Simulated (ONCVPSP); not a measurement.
Transferability test, ONCV potential for Lu

```json
{"Element": "Lu (Z = 71)", "Generator": "ONCVPSP 4.0.1", "Type": "optimised norm-conserving Vanderbilt (ONCV)", "Functional": "PW91", "Relativity": "scalar-relativistic", "Frozen core": "[Kr] 4d10", "Valence charge": "25", "Reference configuration": "4f14 5s2 5p6 5d1 6s2", "Partial waves": "5s+6s: rc 2.10 bohr, ncon 4, nbas 9, qcut 4.8 1/bohr, 2 projectors; 5p: rc 1.65 bohr, ncon 5, nbas 9, qcut 6.8 1/bohr, 2 projectors, debl 1.1 Ha; 5d: rc 2.40 bohr, ncon 3, nbas 8, qcut 3.4 1/bohr, 1 projector; 4f: rc 1.05 bohr, ncon 3, nbas 8, qcut 14.7 1/bohr, 3 projectors, debl 1.3 Ha", "Local potential": "polynomial inside 0.70 bohr (lpopt 5, dvloc0 -1 Ha)", "Core correction": "none"}
```

In the p channel the program set the typed energies aside and used -1.165, 0.250 Ha.

Energies are relative to the spin-unpolarised reference configuration 4f14 5s2 5p6 5d1 6s2; without spin polarisation the order of configurations can differ from experiment. Not all tests gave a result: 1 of 4 tests not solved or not reliable.

```csv
valence configuration,charge,ΔE all-electron (eV),error AE − PS (meV)
4f14 5s2 5p6 5d1 6s1,+1,7.415,-2.4
4f14 5s2 5p6 5d1 6s0,+2,20.716,-11
4f14 5s2 5p6 5d1 6s1.5,+0.5,3.012,-0.8
```

Levels in the configuration 4f14 5s2 5p6 5d1 6s0:

```tsv
level	all-electron (eV)	pseudo (eV)
4f	-24.398	-24.559
5s	-75.866	-75.942
5p	-46.416	-46.448
5d	-15.121	-15.138
```

Note: ghosts flagged at negative energy: s at -441.4 eV, p at -113.8 eV; GHOST(+) flagged for d at 29.5 eV, d at 320.1 eV. A true bound ghost makes a file unfit for plane-wave use.

Time and hardware: the ONCVPSP run behind this took 9.7 s on one thread (processor not recorded).
